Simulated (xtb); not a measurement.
singlet silylene (H₂Si), singlet, at a GFN2-xTB geometry.

Input for xtb:
```
$ xtb mol.xyz --gfn 2 --json

# file mol.xyz
3

Si    -0.00666824    -0.00277970     0.12275926
H      0.04778718     1.13172388    -0.83406892
H      0.04556812    -1.09280805    -0.88456070
```

### Question
What does this run give for the total energy, dipole moment, HOMO-LUMO gap, partial charges in atom order?

### Answer

```yaml
total_energy: -2.669801 Ha
dipole_moment: 0.41 D
HOMO-LUMO gap: 2.17 eV
partial_charges_in_atom_order: Si1 0.27, H2 -0.13, H3 -0.13
```
